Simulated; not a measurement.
Ac78+, 11 electrons, occupied as [Ne] 3s1. Method: Dirac Kohn-Sham, PBEsol, spin-unpolarised, spherical densities, finite nucleus; Fermi nuclear charge, rms radius 5.6697 fm; computed with a radial shooting solver on a logarithmic mesh with Libxc functionals.

Radial electron density D(r) = 4 pi r^2 rho(r):

r (bohr),D(r) (e/bohr)
0.001637,35.59
0.001816,40.40
0.002031,46.11
0.002254,51.92
0.002501,58.21
0.002797,65.48
0.003104,72.62
0.003444,80.07
0.003821,87.69
0.004274,95.93
0.004743,103.4
0.005263,110.5
0.005886,117.3
0.006531,122.8
0.007247,127.0
0.008106,129.9
0.008995,130.9
0.009981,130.2
0.01107,127.8
0.01239,123.8
0.01374,119.0
0.01525,113.9
0.01706,109.0
0.01893,105.8
0.021,104.6
0.02349,106.3
0.02607,110.6
0.02892,117.3
0.03209,125.2
0.0359,133.4
0.03983,138.9
0.0442,140.3
0.04943,136.0
0.05485,125.9
0.06086,110.8
0.06808,90.65
0.07554,70.96
0.08382,52.72
0.093,37.73
0.104,26.07
0.1154,19.06
0.1281,14.63
0.1433,11.37
0.159,8.818
0.1764,6.388
0.1973,4.024
0.2189,2.297
0.2429,1.134
0.2695,0.4768
0.3015,0.1538
0.3345,0.04391
0.3712,0.01011
0.4151,0.001597
0.4606,0.0002192

D(r) has 2 maxima, at r = 0.00907, 0.0431 bohr, and minima at 0.0210 bohr, inside which lie 2.17 electrons.

Timing: the run behind this took 0.04 s of wall time on one thread (processor not recorded).
